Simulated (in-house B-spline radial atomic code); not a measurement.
Inner levels of oganesson as electrons are removed. A shift is the extra binding of the orbital against the neutral atom ([Rn] 5f14 6d10 7s2 7p6). The density at the nucleus is averaged over the nuclear charge. Computed with an all-electron radial atomic-structure program (B-spline basis): Dirac-Hartree-Fock, average of the configuration, finite nuclei.

For ions that NIST doesn't list, the configuration is carried over from the isoelectronic series.

| ion | configuration | shift of 2p1/2 (eV) | shift of 3p3/2 (eV) | shift of 1s1/2 (eV) | radius of 2p1/2 (bohr) | radius of 3p3/2 (bohr) | radius of 1s1/2 (bohr) | Σ<r²> (bohr²) | change of density at nucleus (bohr⁻³) |
| --- | --- | --- | --- | --- | --- | --- | --- | --- | --- |
| Og32+ | [Xe] 4f14 5d10 5f6 6s2 | 912.09 | 902.68 | 915.22 | 0.027433 | 0.11455 | 0.0088237 | 10.054 | 14924.3 |
| Og33+ | [Xe] 4f14 5d10 5f5 6s2 | 963.43 | 954.39 | 966 | 0.027434 | 0.11454 | 0.0088237 | 9.632 | 18088.4 |
| Og34+ | [Xe] 4f14 5d10 5f4 6s2 | 1015.64 | 1006.96 | 1017.64 | 0.027434 | 0.11453 | 0.0088237 | 9.2229 | 21334.4 |
| Og35+ | [Xe] 4f14 5d10 5f3 6s2 | 1068.72 | 1060.38 | 1070.13 | 0.027434 | 0.11452 | 0.0088238 | 8.8257 | 24661.3 |
| Og36+ | [Xe] 4f14 5d10 5f2 6s2 | ? | ? | ? | ? | ? | ? | ? | ? |
| Og37+ | [Xe] 4f14 5d10 5f1 6s2 | ? | ? | ? | ? | ? | ? | ? | ? |
| Og38+ | [Xe] 4f14 5d10 5f1 6s1 | 1223.75 | 1213.61 | 1225.46 | 0.027434 | 0.11449 | 0.0088238 | 7.5061 | -6191.3 |

(1) Fill in the row of Og36+.

(2) Fill in the row of Og37+.

Answers

(1) shift of 2p1/2 (eV): 1122.66; shift of 3p3/2 (eV): 1114.64; shift of 1s1/2 (eV): 1123.46; radius of 2p1/2 (bohr): 0.027435; radius of 3p3/2 (bohr): 0.11451; radius of 1s1/2 (bohr): 0.0088238; Σ<r²> (bohr²): 8.44; change of density at nucleus (bohr⁻³): 28069.6.

(2) shift of 2p1/2 (eV): 1177.46; shift of 3p3/2 (eV): 1169.73; shift of 1s1/2 (eV): 1177.63; radius of 2p1/2 (bohr): 0.027435; radius of 3p3/2 (bohr): 0.1145; radius of 1s1/2 (bohr): 0.0088238; Σ<r²> (bohr²): 8.0653; change of density at nucleus (bohr⁻³): 31559.

Cost: 8 timed runs behind this took 0.91 to 3.4 s of wall time each (median 1.1 s), on one thread (processor not recorded).
